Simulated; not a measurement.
A nudged elastic band was laid between two geometries of AsH3 + CH5BO (12 atoms, charge 0, multiplicity 1).

All numbers below come from RKS PBE/def2-SVP.

| Quantity | Value |
| --- | --- |
| movable images | 5 |
| climbing image | yes |
| spring | 5.0 eV/Å² |
| optimiser | quadratic models (default) |
| start path | through a guess of the saddle point |
| force threshold | 0.05 eV/Å |
| iteration limit | 60 |
| end points | relaxed |

First end point:

```xyz
12
Properties=species:S:1:pos:R:3
B -0.371 -0.026 1.457
O 0.200 -1.071 0.823
C -0.411 -1.736 -0.274
H -1.477 0.377 1.120
H 0.263 0.463 2.374
H 0.767 2.402 0.251
As 1.113 2.466 -1.248
H -1.416 -1.319 -0.500
H -0.504 -2.816 -0.038
H 0.237 -1.630 -1.169
H 1.821 1.099 -1.176
H -0.222 1.792 -1.621
```

Last end point:

```xyz
12
Properties=species:S:1:pos:R:3
B -0.300 0.834 0.930
O 0.339 -0.658 0.614
C -0.386 -1.512 -0.304
H -1.511 0.661 0.921
H 0.177 1.129 2.016
H 1.223 -0.453 0.237
As 0.350 2.171 -0.536
H -1.348 -1.743 0.183
H 0.195 -2.440 -0.460
H -0.566 -0.987 -1.264
H 1.822 1.675 -0.551
H 0.003 1.323 -1.784
```

Problem. What changes between the two ends?

Solution. Bonds broken: H6–As7. Bonds formed: B1–As7, O2–H6. AsH3 + CH5BO becomes CH8AsBO.

Problem. What energy profile does the band end with?

Solution. It converged. The highest image is number 4 of 0 to 6, 1.31 eV above the first end and 0.72 eV above the last; the last end lies 0.60 eV above the first. A vibrational analysis at the climbing image gives one clearly imaginary mode, 1029i cm⁻¹: a first-order saddle point. The orbitals stay closed-shell, which can raise the energy where a bond breaks towards radicals; this wasn't checked here.

```tsv
image	path coordinate (Å)	energy (eV)	H6–As7 (Å)	B1–As7 (Å)	O2–H6 (Å)
0	0.00	0.00	1.54	3.97	3.56
1	1.30	0.01	1.54	4.13	3.25
2	2.59	0.04	1.54	3.89	2.71
3	3.89	0.18	1.55	3.17	2.27
4	5.18	1.31	1.86	2.26	1.32
5	5.96	0.63	2.56	2.10	0.99
6	6.74	0.60	2.87	2.09	0.98
```

Problem. What is the geometry of the highest image?

Solution. 
```xyz
12
Properties=species:S:1:pos:R:3
B -0.251 0.583 0.990
O 0.369 -0.772 0.583
C -0.459 -1.637 -0.195
H -1.453 0.669 0.797
H 0.227 0.999 2.029
H 0.721 0.294 -0.103
As 0.527 2.106 -0.483
H -1.355 -1.931 0.390
H 0.128 -2.541 -0.453
H -0.802 -1.147 -1.134
H 2.050 1.881 -0.541
H 0.298 1.496 -1.880
```

Problem. What are the harmonic wavenumbers there?

Solution. 1029i, 100, 166, 189, 304, 355, 374, 452, 558, 778, 794, 904, 954, 966, 1054, 1064, 1115, 1151, 1155, 1405, 1414, 1417, 1574, 2113, 2138, 2482, 2585, 2940, 3029, 3073 cm⁻¹.

Time of the run: 4 min on 2 threads of Arm Neoverse V1, with other jobs on the host, peak memory 0.16 GiB.
